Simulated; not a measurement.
Computed with an electronic-structure code on PBE0-D4/def2-TZVP structures; ΔE is electronic, products minus reactants. CCSD(T)/CBS is the MP2 limit (def2-TZVPP, def2-QZVPP) plus CCSD(T) − MP2 in def2-TZVPP, frozen cores. DFT in def2-TZVPP. For Ge outer-core shells are correlated without core-valence functions, which leaves a few kJ/mol of doubt a bond. Scalar relativity is left out up to krypton. Each species was taken in one conformer, which may not be the lowest.

`[OH][GeH]([F])[S][SiH3]` + ethanol → `CCO[SiH3]` + `[OH][GeH]([F])[SH]`  (ligand exchange at the Si–S bond)

| level | ΔE (kcal/mol) |
| --- | --- |
| B2PLYP | -7.9 |
| PBE | -4.5 |

(1) What does CCSD(T)/CBS give? (Estimate.)

Largest T1 diagnostic among the species: 0.012.

Results:

(1) The program gave: -6.1 kcal/mol. The listed levels differ from it by -1.8, 1.6 kcal/mol.

The D4 term adds +1.3 kcal/mol with B3LYP and +0.7 kcal/mol with PBE0; it sums over pairs of atoms, weighted by their polarisabilities, and B3LYP, whose exchange is more repulsive, gets the larger term. In def2-TZVPP, CCSD(T) changes the Hartree–Fock value by +3.6 kcal/mol (the triples alone add +0.7 kcal/mol) and MP2 changes it by +4.0 kcal/mol.

B3LYP here is the variant with VWN-RPA as its local correlation; programs differ in this.

CCSD(T)/CBS has its own doubt, a few kJ/mol and more with outer-core shells, so smaller differences from it don't rank the levels.

Wall times of runs on species here (7 to 12 atoms): PBE0-D4/def2-TZVPP single point (4 runs), 2.2 to 4.9 s each; MP2/def2-QZVPP single point (4 runs), 15 to 34 s each; PBE0-D4/def2-TZVP vibrational analysis (3 runs), 63 s to 2.4 min each; CCSD(T)/def2-TZVPP single point (4 runs), 30 s to 5.7 min each. They ran on 2 to 4 threads of Arm Neoverse V1 (where recorded). Some hosts were shared with other jobs. The program was a development build.
